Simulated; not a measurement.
Consider the ligand exchange at the Hf–N bond: `[NH2][Hf]([OH])([OH])[F]` + `N=C=O` → `O=C=[N][Hf]([OH])([OH])[F]` + NH₃.

Program: an electronic-structure code. Geometries: PBE0-D4/def2-TZVP. ΔE: electronic, gas phase. CBS: MP2 limit from def2 TZ/QZ plus the TZ coupled-cluster correction, frozen cores. This one scheme is used for every species. def2 core potentials past Kr. For Hf outer-core shells are correlated without core-valence functions, which leaves a few kJ/mol of doubt a bond. One conformer a species, not always the lowest.

| species | CCSD(T)/CBS(def2) energy (Eh) |
| --- | --- |
| `[NH2][Hf]([OH])([OH])[F]` | -355.41028 |
| `N=C=O` | -168.51995 |
| `O=C=[N][Hf]([OH])([OH])[F]` | -467.45209 |
| NH₃ | -56.50880 |

Problem. Work out ΔE.

Solution. ΔE = (-467.45209) + (-56.50880) − (-355.41028) − (-168.51995) = -0.03066 Eh = -80.5 kJ/mol.

Largest T1 diagnostic among the species: 0.018.

From PBE to PBE0 (25 % exact exchange), in def2-TZVPP and without D4, ΔE moves by −5.1 kJ/mol. In def2-TZVPP, CCSD(T) changes the Hartree–Fock value by +12.4 kJ/mol (the triples alone add +0.9 kJ/mol) and MP2 changes it by +10.6 kJ/mol.

Wall-clock times of runs on species here: PBE0-D4/def2-TZVP relaxation (4 runs), 2.4 to 64 s each. They ran on 2 to 4 threads of AMD EPYC 7R13 or Arm Neoverse V1 (where recorded), plus one NVIDIA H100 GPU for one of the runs. Some shared hosts and GPUs; development build.
